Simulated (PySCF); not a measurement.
Isomers of C7H3F3, one GFN2-xTB conformer each. Single-point energies are computed at PBE0/pcSseg-1 (PySCF, gas phase, no added dispersion term), electronic only.

Task: Rank them by PBE0/pcSseg-1 energy, lowest first (kJ/mol).
A. `C=C=C=CC#CC(F)(F)F`
B. `C#C/C=C(\F)C#CC(F)F`
C. `[CH:1]#[C:2][C:3]#[C:4][CH2:5][C:6]([F:7])=[C:8]([F:9])[F:10]` with C4–C5–C6–F7 -78°
D. `C#CC#C/C=C/C(F)(F)F`
E. `C#CC(C#C)=CC(F)(F)F`
F. `C1(=C(C1=C)C(F)(F)F)C#C`
G. `C#CCC#CC(F)=C(F)F`
H. `FC(/C=C\C#CC#C)(F)F`
I. `C#C/C=C/C#CC(F)(F)F`
J. `C#C/C=C(\C#CC(F)F)F`

Result: D (0.0), H (13.4), I (35.3), E (54.3), A (57.0), B (92.1), J (94.0), F (104.3), C (110.3), G (135.6).

Neighbours about 10 kJ/mol apart or less (C#CC(C#C)=CC(F)(F)F and C=C=C=CC#CC(F)(F)F; C#C/C=C(\F)C#CC(F)F and C#C/C=C(/F)C#CC(F)F; C#C/C=C(/F)C#CC(F)F and C#CC1=C(C(F)(F)F)C1=C; C#CC1=C(C(F)(F)F)C1=C and C#CC#CCC(F)=C(F)F) can change places with a better method, another conformer or zero-point energy. C#CC#C/C=C/C(F)(F)F and C#CC#C/C=C\C(F)(F)F are stereoisomers, 13.4 kJ/mol apart in the conformers taken. C#C/C=C(\F)C#CC(F)F and C#C/C=C(/F)C#CC(F)F are stereoisomers, 1.9 kJ/mol apart in the conformers taken. GFN2-xTB itself gives, in the same order: 0.0, 2.7, 19.4, 25.4, 43.8, 43.7, 40.0, 93.6, 49.1, 56.3. Both levels put the same isomer lowest; measured from each level's own lowest isomer, the values differ by up to 79.3 kJ/mol (C#CCC#CC(F)=C(F)F: 56.3 against 135.6).

Task: Which frontier levels, dipoles and rotational constants go with these structures?

Result: 
| SMILES | HOMO (eV, PBE0/pcSseg-1) | LUMO (eV) | dipole (D) | A, B, C (MHz) |
| --- | --- | --- | --- | --- |
| C#CC#C/C=C/C(F)(F)F | -7.51 | -2.41 | 2.62 | 5055, 413.1, 409.1 |
| C#CC#C/C=C\C(F)(F)F | -7.43 | -2.42 | 2.29 | 2885, 691.0, 617.3 |
| C#C/C=C/C#CC(F)(F)F | -7.48 | -2.46 | 3.56 | 4977, 407.8, 403.5 |
| C#CC(C#C)=CC(F)(F)F | -7.72 | -2.42 | 2.56 | 2216, 923.0, 734.7 |
| C=C=C=CC#CC(F)(F)F | -7.37 | -2.81 | 4.09 | 3509, 449.0, 427.8 |
| C#C/C=C(\F)C#CC(F)F | -7.31 | -2.31 | 1.07 | 3973, 443.5, 429.3 |
| C#C/C=C(/F)C#CC(F)F | -7.29 | -2.25 | 0.77 | 1785, 689.0, 545.2 |
| C#CC1=C(C(F)(F)F)C1=C | -6.78 | -2.47 | 2.70 | 1827, 959.4, 706.6 |
| C#CC#CCC(F)=C(F)F | -7.43 | -0.91 | 1.51 | 2538, 557.7, 532.0 |
| C#CCC#CC(F)=C(F)F | -7.08 | -0.84 | 2.18 | 2568, 598.1, 487.7 |

Time and hardware: 10 timed runs behind this (PBE0/pcSseg-1 NMR shielding; inputs of 13 atoms) needed 18 to 59 s of wall time each (median 47 s), on one thread of Arm Neoverse N1 or Intel Xeon 6975P-C (where recorded). Some hosts were shared, so the times are rough.
